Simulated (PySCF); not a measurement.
## `C[N+]#[C-]->[Cu][Cl]`, C$_{2}$H$_{3}$ClCuN

Geometry (Å), atoms numbered from 1 in this order:
```xyz
8

Cu   -0.009    0.011   -2.640
C    -0.006    0.006   -0.855
N     0.005   -0.004    0.308
C     0.005   -0.007    1.694
H     0.288    0.982    2.059
H     0.721   -0.748    2.055
H    -0.993   -0.258    2.057
Cl   -0.010    0.019   -4.678
```

Method: GIAO B97-D/def2-SVP (def2-TZVP on Cu) magnetisability, rotational g tensor and spin-rotation constants, non-relativistic, gas phase (PySCF 2.14.0). Geometry: GFN2-xTB.

(1) Give the nuclear spin-rotation constants along the inertial axes (H = +C I·J) beside the isotropic shieldings.

Results:

(1) Rotational constants 157.7386, 0.8790, 0.8790 GHz. A star marks the isotopologue with that one atom substituted, in its own axes.
| atom | isotope | Caa (kHz) | Cbb (kHz) | Ccc (kHz) | mean (kHz) | σ (ppm) |
| --- | --- | --- | --- | --- | --- | --- |
| Cu1 | 63Cu | 8.229 | 3.408 | 3.408 | 5.015 | 792.4 |
| N3 | 14N | -0.551 | 0.113 | 0.113 | -0.109 | 132.5 |
| H5 | 1H | -16.181 | -0.038 | -0.038 | -5.419 | 28.7 |
| H6 | 1H | -16.136 | -0.038 | -0.038 | -5.404 | 28.7 |
| H7 | 1H | -16.185 | -0.038 | -0.038 | -5.420 | 28.7 |
| Cl8 | 35Cl | 0.770 | 0.114 | 0.114 | 0.332 | 997.7 |
| C2 | 13C* | 3.658 | 0.376 | 0.375 | 1.470 | 68.4 |
| C4 | 13C* | 16.892 | 0.133 | 0.133 | 5.719 | 168.4 |

Where two moments of inertia are equal or nearly so, the constants along those axes are given as their average.
For the geometry as given, no vibrational averaging.

Run time: the PySCF run behind this (8 atoms in its input) needed 18 s on one thread of AMD EPYC 7B13, with a peak memory of 0.96 GiB. The host was shared, so the time is rough.
